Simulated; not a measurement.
System: N2O2, net charge 0, singlet state. SMILES: N#[O+].[N-]=O
Coordinates optimised at B3LYP-D3(BJ)/def2-TZVP:
```
N
O 1 1.1464
N 1 1.9797 2 101.09
O 3 1.1464 1 101.09 2 0.00
```

Atomisation energy built up term by term with the program (kcal/mol; UHF references for open shells; valence terms freeze the core; atomic spin-orbit terms are left out). CBS marks a two-point X^-3 extrapolation of the correlation energy; Hartree-Fock from the larger set.

The Hartree-Fock reference is unstable (checked in the largest basis), which strains HF and MP2. 

```json
[
 {"term": "Hartree-Fock", "basis": "cc-pVQZ", "kcal/mol": "49.76"},
 {"term": "CCSD correlation", "basis": "CBS(cc-pVTZ,cc-pVQZ)", "kcal/mol": "(withheld)"},
 {"term": "(T)", "basis": "CBS(cc-pVTZ,cc-pVQZ)", "kcal/mol": "(withheld)"},
 {"term": "core correlation", "basis": "cc-pwCVTZ", "kcal/mol": "1.04"},
 {"term": "scalar relativity (X2C)", "basis": "cc-pVTZ-DK against cc-pVTZ", "kcal/mol": "-0.36"},
 {"term": "sum: De", "basis": "", "kcal/mol": "(withheld)"}
]
```

Q: Complete the blanks.

A: 
- CCSD correlation, kcal/mol: 224.45
- (T), kcal/mol: 29.05
- sum: De, kcal/mol: 303.9
